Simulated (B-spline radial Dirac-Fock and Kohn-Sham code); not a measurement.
# Compton profile of Am³¹⁺

System: americium as Am³¹⁺ in the configuration [Kr] 4d10 4f14 5s2 5p2.

The computed values come from a radial B-spline solver: the impulse approximation on configuration-average Dirac-Fock orbitals. pz is in atomic units of momentum; subshell profiles are per electron, for a selection of subshells; open shells are spread over both j values by their weights.

```
  pz   J total   J 2s1/2   J 2p1/2   J 3d5/2   J 5p3/2
   0     3.158    0.0254    0.0121    0.0242     0.134
0.31     3.149    0.0254    0.0121    0.0242     0.134
0.46     3.138    0.0254    0.0121    0.0242     0.134
0.67     3.115    0.0254    0.0121    0.0242     0.133
0.98     3.068    0.0253    0.0121    0.0242     0.132
 1.4     2.984    0.0253    0.0121    0.0242     0.127
 2.1     2.810    0.0251    0.0121    0.0242     0.107
 3.1     2.554    0.0247    0.0121    0.0241    0.0632
 4.5     2.254    0.0240    0.0121    0.0241    0.0215
 6.6     1.802    0.0226    0.0121    0.0239    0.0150
 9.7     1.145    0.0197    0.0120    0.0228   0.00517
  14    0.6326    0.0151    0.0117    0.0187   0.00174
  21    0.2899   0.00825    0.0104   0.00993  0.000699
  30    0.1304   0.00300   0.00792   0.00319  0.000127
  45   0.04630  0.000713   0.00405  0.000419  9.38e-05
  65   0.01690  0.000595   0.00144  3.71e-05  2.76e-05
  95  0.005910  0.000396  0.000344  2.03e-06  4.03e-06
 140  0.001874  0.000150  6.43e-05    < 1e-6    < 1e-6
```

J(0) = 3.158. The 5s1/2 subshell gives the largest part, 12 %.

Mean momentum ⟨p⟩ by subshell (a.u.): 1s1/2 119, 2s1/2 42.1, 2p1/2 54.5, 2p3/2 42.9, 3s1/2 20.8, 3p1/2 24.7, 3p3/2 21.3, 3d3/2 25.5, 3d5/2 24.5, 4s1/2 11.2, 4p1/2 12.7, 4p3/2 11.3, 4d3/2 12.7, 4d5/2 12.3, 4f5/2 13.7, 4f7/2 13.5, 5s1/2 6.50, 5p1/2 7.08, 5p3/2 6.55.
